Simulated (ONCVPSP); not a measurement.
**Sr ONCV: all-electron and pseudo phase curves**

- Element: strontium (Sr)
- Generator: ONCVPSP 4.0.1
- Type: optimised norm-conserving Vanderbilt (ONCV)
- Functional: PBE
- Relativity: scalar-relativistic
- Frozen core: [Ar] 3d10
- Valence charge: 10
- Reference configuration: 4s2 4p6 5s1.5 5p0.5
- Partial waves: 4s+5s: rc 2.20 bohr, ncon 4, nbas 7, qcut 4.5 1/bohr, 2 projectors; 4p+5p: rc 3.05 bohr, ncon 4, nbas 7, qcut 5 1/bohr, 2 projectors; d scattering state at 0.12 Ha: rc 2.30 bohr, ncon 4, nbas 8, qcut 3.9 1/bohr, 3 projectors, debl 2.4 Ha
- Local potential: polynomial inside 1.80 bohr (lpopt 5, dvloc0 6 Ha)
- Core correction: polynomial model core, fcfact 0.4

In the d channel the program set the typed energies aside and used 0.050, 2.450, 4.850 Ha.

The phase is arctan(r·R′/R) of the radial function R(r), unwrapped; energies in Ha, scanned from -3 to 5 Ha. A pole is an energy at which the radial function vanishes at the test radius. The pseudo phase is shifted by a multiple of π to meet the all-electron one at the reference energy, and phase errors are pseudo minus all-electron; the curves can meet again beyond the range given. Levels narrower than the energy grid can be missing from the lists of poles.

**Question.** For each channel, where are the poles, and over which energies does the pseudopotential scatter like the atom?

**Answer.**

| channel | radius (bohr) | reference energy (Ha) | poles, all-electron | poles, pseudo | unbroken range about the reference energy with phases within 0.05 rad | phase error 1 Ha above the reference energy (rad) |
| --- | --- | --- | --- | --- | --- | --- |
| s | 2.23 | -0.14 | -1.29, 3.56 | -1.29, 3.42 | below 4.7 | -0.005 |
| p | 3.10 | -0.06 | -0.81, 1.47, 4.92 | -0.81, 1.47, 4.89 | the whole range | +0.000 |
| d | 2.33 | 0.05 | 0.78, 4.98 | 0.78, 4.98 | the whole range | -0.000 |

Phases in the p channel:

| E (Ha) | all-electron | pseudo |
| --- | --- | --- |
| -2.98 | 1.409 | 1.409 |
| -2.54 | 1.391 | 1.391 |
| -2.10 | 1.364 | 1.364 |
| -1.66 | 1.320 | 1.320 |
| -1.22 | 1.205 | 1.205 |
| -0.78 | -1.641 | -1.641 |
| -0.34 | -2.002 | -2.002 |
| 0.10 | -2.930 | -2.930 |
| 0.54 | -4.320 | -4.320 |
| 0.98 | -4.591 | -4.591 |
| 1.42 | -4.703 | -4.702 |
| 1.86 | -4.789 | -4.789 |
| 2.30 | -4.916 | -4.915 |
| 2.74 | -5.452 | -5.445 |
| 3.18 | -7.411 | -7.410 |
| 3.62 | -7.688 | -7.689 |
| 4.06 | -7.773 | -7.774 |
| 4.50 | -7.820 | -7.822 |
| 4.94 | -7.856 | -7.858 |

Time and hardware: the ONCVPSP run behind this took 4.3 s (wall time) on one thread (processor not recorded).
